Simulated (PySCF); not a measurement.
## One molecule, a ladder of functionals, a line

Molecule: `C=C(C)[SiH2][SeH]`, C₃H₈SeSi.

Geometry (Å), atoms numbered from 1 in this order:
```xyz
13

C    -0.089   -0.855    1.587
C    -0.331   -0.327    0.380
C    -1.293   -0.942   -0.598
Si    0.532    1.252   -0.169
Se    2.098    1.999    1.318
H     0.610   -0.389    2.289
H    -0.589   -1.774    1.918
H    -1.738   -1.866   -0.200
H    -0.795   -1.185   -1.551
H    -2.114   -0.247   -0.842
H     1.157    1.034   -1.510
H    -0.441    2.380   -0.288
H     3.015    0.886    1.027
```

GIAO shieldings (ppm, equivalent atoms averaged) in PySCF 2.14.0 with density-fitted response routines on the PBE0-D3(BJ)/def2-SVP geometry, basis pcSseg-1, gas phase, non-relativistic:

```csv
functional,exact exchange (%),σ(C3),σ(Si4)
BLYP,0,149.3,354.2
BP86,0,153.8,364.8
PBE,0,154.2,366.7
PBE0,25,159.6,382.4
mPW1PW91,25,158.7,380.3
BHandHLYP,50,160.1,387.0
HF,100,168.9,422.3
```

(1) Fit each shielding as a line in the percentage of exact exchange.

(2) What does the line predict for B3LYP (20 %), and what does the run give?

## Answers

(1) σ(C3) = 153.2 + 0.16 x (rms 1.9 ppm); σ(Si4) = 362.9 + 0.59 x (rms 4.7 ppm). The functionals also differ in their semilocal parts, which the line can't hold; Hartree–Fock has no correlation at all.

(2) σ(C3): 156.4 predicted, 154.1 computed; σ(Si4): 374.7 predicted, 367.3 computed ppm.

Timing: 8 timed runs behind this (inputs of 13 atoms) needed 7.7 to 20 s of wall time each (median 17 s), on one thread of various Arm Neoverse and Intel Xeon processors. Of these: HF/pcSseg-1 NMR shielding, 7.7 s; BHandHLYP/pcSseg-1 NMR shielding, 17 s; PBE/pcSseg-1 NMR shielding, 20 s; BLYP/pcSseg-1 NMR shielding, 20 s. Each time covers all that its run computed. The hosts were shared, so the times are rough.
